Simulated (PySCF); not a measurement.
**Electron correlation in Ra (radium, neutral)**

[Rn] 7s2, closed-shell 1S. Computed with PySCF 2.14 in ANO-RCC-VTZP (9s8p5d3f2g, 97 functions), with the spin-free X2C one-electron Hamiltonian (Gaussian nucleus). Frozen: [Rn]; 2 electrons correlated.

With two correlated electrons CCSD is exact within the correlated space (frozen core and kept virtual orbitals).

```csv
level,correlation energy (mhartree)
CCSD,-21.01
```

Diagnostics: T1 = 0.0063, D1 = 0.0089, largest double amplitude 0.105.

Q: Is a single reference adequate?

A: Mostly. T1 lies below 0.03, but a double amplitude of this size points to a near-degeneracy that CCSD handles and MP2 describes poorly.
